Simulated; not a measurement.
Relaxation of a periodic cell of 17 atoms, Si$_{16}$P (host Si, host structure diamond, interstitial P), to a largest force component of 0.08 eV/Å in at most 25 steps.

Method: DFT PBE-D3(BJ), scalar-relativistic, plane waves, PAW. Settings: PAW set soft_1, cutoff 420 eV, k mesh 2x2x2, fermi-dirac smearing 0.05 eV, spin collinear.

```xyz
17
Lattice="0.0000 5.4300 5.4300 5.4300 0.0000 5.4300 5.4300 5.4300 0.0000" Properties=species:S:1:pos:R:3:forces:R:3
Si 0.000 0.000 0.000 0.07 -0.66 0.06
Si 1.357 1.357 1.357 0.29 -0.21 0.26
Si 2.715 2.715 0.000 0.42 0.02 0.00
Si 4.072 4.072 1.357 -0.09 0.12 0.12
Si 2.715 0.000 2.715 -0.05 -0.02 0.00
Si 4.072 1.357 4.072 -0.56 -0.60 -0.62
Si 5.430 2.715 2.715 0.08 0.07 -0.63
Si 6.787 4.072 4.072 0.25 0.23 -0.18
Si 0.000 2.715 2.715 0.03 -0.01 0.50
Si 1.357 4.072 4.072 0.13 0.12 -0.09
Si 2.715 5.430 2.715 -0.02 -0.01 -0.01
Si 4.072 6.787 4.072 -0.11 -0.11 -0.11
Si 2.715 2.715 5.430 -0.74 0.05 0.05
Si 4.072 4.072 6.787 -0.28 0.38 0.37
Si 5.430 5.430 5.430 0.04 0.48 -0.01
Si 6.787 6.787 6.787 0.13 -0.09 0.11
P 5.356 2.676 5.406 0.41 0.25 0.19
```

Question: Where does it end, and by what steps?

Answer: The forces met the threshold. Limits of this set-up: coarse k mesh, a small cell, in which the defect meets its images. After 2 steps the energy has fallen by 0.125 eV; P17 moved furthest, 0.07 Å.

| step | energy less start (eV) | largest force component (eV/Å) | accepted |
| --- | --- | --- | --- |
| 0 | 0.0000 | 0.744 | yes |
| 1 | -0.1076 | 0.261 | yes |
| 2 | -0.1246 | 0.041 | yes |

```xyz
17
Lattice="0.0000 5.4300 5.4300 5.4300 0.0000 5.4300 5.4300 5.4300 0.0000" Properties=species:S:1:pos:R:3
Si -0.005 -0.046 -0.008
Si 1.364 1.342 1.369
Si 2.746 2.716 0.003
Si 4.064 4.078 1.364
Si 2.702 -0.007 2.710
Si 4.048 1.335 4.051
Si 5.424 2.707 2.672
Si 6.794 4.082 4.059
Si 0.000 2.720 2.753
Si 1.369 4.085 4.057
Si 2.727 5.435 2.718
Si 4.071 6.787 4.073
Si 2.664 2.711 5.425
Si 4.051 4.084 6.800
Si 5.429 5.466 5.436
Si 6.797 6.774 6.799
P 5.413 2.706 5.425
```

The run took 31 s on 1 thread of AMD EPYC 7R43 64-Core Processor (Zen 3), with other jobs on the host, peak memory 0.7 GiB.
